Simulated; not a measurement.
Gas-phase electronic energies from the program, PBE0-D4/def2-TZVP geometries. CBS: MP2 limit from def2 TZ/QZ plus the TZ coupled-cluster correction, frozen cores. This one scheme is used for every species. Functionals use def2-TZVPP. One conformer a species, not always the lowest.

Reaction (substitution at a C–Al bond): `C#[C][Al]([CH3])[C]#C` + `N=CO` → `C#COC=N` + `C#[C][AlH][CH3]`

```
 level  ΔE (eV)
B97M-V     1.75
   PBE     1.70
  BLYP     1.74
 BHLYP     1.85
```

(1) What does CCSD(T)/CBS give? (An estimate is asked.)

Largest T1 diagnostic among the species: 0.015.

Answers

(1) The calculation gave: +1.92 eV. The listed levels differ from it by -0.17, -0.22, -0.18, -0.07 eV.

Leaving LDA and LC-ωPBE aside and taking each functional with its dispersion term where it has one, the values, not all of them listed here, spread over 0.18 eV, from revPBE-D4 to PBE-QIDH. LDA lies −0.15 eV from PBE without D4. From PBE to PBE0 (25 % exact exchange), in def2-TZVPP and without D4, ΔE moves by +0.07 eV.

CCSD(T)/CBS has its own doubt, a few kJ/mol and more with outer-core shells, so smaller differences from it don't rank the levels.

Wall-clock times of runs on species here (6 to 11 atoms): revPBE-D4/def2-TZVPP single point (4 runs), 0.75 to 2.1 s each; PBE0-D4/def2-TZVP vibrational analysis (4 runs), 23 s to 3 min each. They ran on 2 to 4 threads of various AMD EPYC and Arm Neoverse processors. The hosts were shared, so the times are rough. The program was a development build.
